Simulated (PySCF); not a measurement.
Relaxation of octet BkH2

Method: PySCF, UPBE0, basis Bk Stuttgart RSC 1997 with ECP60, H def2-TZVP (scalar-relativistic core potentials, no spin–orbit coupling, density fitting). A (50,194) grid was used.

A hand-made side-on start, of C2v symmetry, held to at least that symmetry:

```xyz
3
charge 0 multiplicity 8, angstrom
Bk    0.0000    0.0000   -0.0162
H     0.4200    0.0000    1.9801
H    -0.4200    0.0000    1.9801
```

What does it relax to?

It ends at C2v with Bk–H 2.288 Å (×2), H–H 0.818 Å; Bk–H–H 79.7° (×2), H–Bk–H 20.6°. A frequency run shows a minimum. Other isomers or separated fragments may lie lower.

How much energy is released, and in how many steps?

13.2 kJ/mol in 6 steps.

With open d or f shells other occupations or spin states may lie lower. The pruned grid is coarse for the open f shell: energies are uncertain by about 2 kJ/mol and soft modes are noisy. With an element this heavy the missing spin–orbit coupling can shift these numbers.

The relaxation took about 100 core-seconds on a shared host.
